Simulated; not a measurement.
Reaction (cleavage of the Al–Si bond): `C[SiH2][Al]1[O][GaH]1` + NH₃ → `[NH2][Al]1[O][GaH]1` + `C[SiH3]`

Calculated with an electronic-structure code (gas phase, PBE0-D4/def2-TZVP geometries, no zero-point term in ΔE). CCSD(T)/CBS adds triple-zeta CCSD(T) − MP2 to the extrapolated MP2 energy (def2 sets, frozen cores). This one scheme is used for every species. DFT in def2-TZVPP. For Ga outer-core shells are correlated without core-valence functions, which leaves a few kJ/mol of doubt a bond. Scalar relativity is left out up to krypton. One conformer a species, not always the lowest.

`C[SiH2][Al]1[O][GaH]1`:

Z-matrix (Å, degrees):
```
C
Si 1 1.879
H 1 1.092 2 111.0
H 1 1.092 2 110.9 3 120.1
H 1 1.092 2 110.4 3 -120.0
Al 2 2.460 1 112.2 3 -61.0
H 2 1.493 1 110.1 3 178.7
H 2 1.492 1 110.3 3 60.6
Ga 6 2.358 2 169.6 1 -14.6
O 6 1.705 2 138.0 1 167.1
H 9 1.571 6 164.0 2 -178.6
```

NH₃:

Cartesian coordinates in Å:
```
N -0.139 0.151 -0.193
H -0.688 0.019 0.648
H 0.102 -0.770 -0.538
H 0.725 0.600 0.084
```

`[NH2][Al]1[O][GaH]1`:

```xyz
7

N     0.427   -0.340   -1.822
Al    0.090   -0.019   -0.127
O    -1.286    0.063    0.878
Ga    0.026    0.453    2.160
H    -0.272   -0.551   -2.518
H     1.346   -0.340   -2.232
H    -0.330    0.734    3.661
```

`C[SiH3]`:

Cartesian coordinates in Å:
```
C -0.018 0.730 0.664
Si 0.016 -0.654 -0.594
H 0.961 1.207 0.743
H -0.292 0.350 1.651
H -0.745 1.494 0.381
H 0.392 -0.134 -1.937
H -1.320 -1.300 -0.702
H 1.006 -1.694 -0.205
```

Problem. Is it downhill or uphill in electronic energy at CCSD(T)/CBS, and by how much? (Best estimate.)

Solution. The calculation gave: Downhill: ΔE = -18.6 kcal/mol.

Problem. What do these levels give: LDA (SPW92), PBE-QIDH, CCSD/def2-TZVPP, MP2/def2-QZVPP, MP2/CBS(def2), CCSD/CBS(def2)? (Best estimate.)

Solution. Computed: LDA (SPW92) -16.2, PBE-QIDH -18.6, CCSD/def2-TZVPP -19.7, MP2/def2-QZVPP -21.0, MP2/CBS(def2) -20.8, CCSD/CBS(def2) -19.4 kcal/mol.

Largest T1 diagnostic among the species: 0.017.

From PBE to PBE0 (25 % exact exchange), in def2-TZVPP and without D4, ΔE moves by −1.4 kcal/mol. Leaving LDA and LC-ωPBE aside and taking each functional with its dispersion term where it has one, the values, not all of them listed here, spread over 6.7 kcal/mol, from CAM-B3LYP-D4 to PBE-D4. LDA lies −1.5 kcal/mol from PBE without D4. In def2-TZVPP, CCSD(T) changes the Hartree–Fock value by +4.1 kcal/mol (the triples alone add +0.8 kcal/mol) and MP2 changes it by +2.0 kcal/mol.

Wall-clock times of runs on species here (4 to 11 atoms): LC-wPBE/def2-TZVPP single point (4 runs), 0.75 to 3.6 s each on 2 to 4 threads; PBE0-D4/def2-TZVPP single point (4 runs), 0.46 to 4.3 s each on 2 to 4 threads; B3LYP-D4/def2-TZVPP single point (4 runs), 0.83 to 6.5 s each on 2 to 4 threads; CCSD(T)/def2-TZVPP single point (4 runs), 1.6 s to 3 min each on 2 to 4 threads, plus one NVIDIA H100 GPU for one of the runs; PBE0-D4/def2-TZVP relaxation (4 runs), 2.4 to 66 s each on 2 to 4 threads; PBE0-D4/def2-TZVP vibrational analysis (4 runs), 7.5 s to 3.3 min each on 2 to 4 threads. They ran on various AMD EPYC, Arm Neoverse and Intel Xeon processors. The hosts and some GPUs were shared, and the program was a development build.
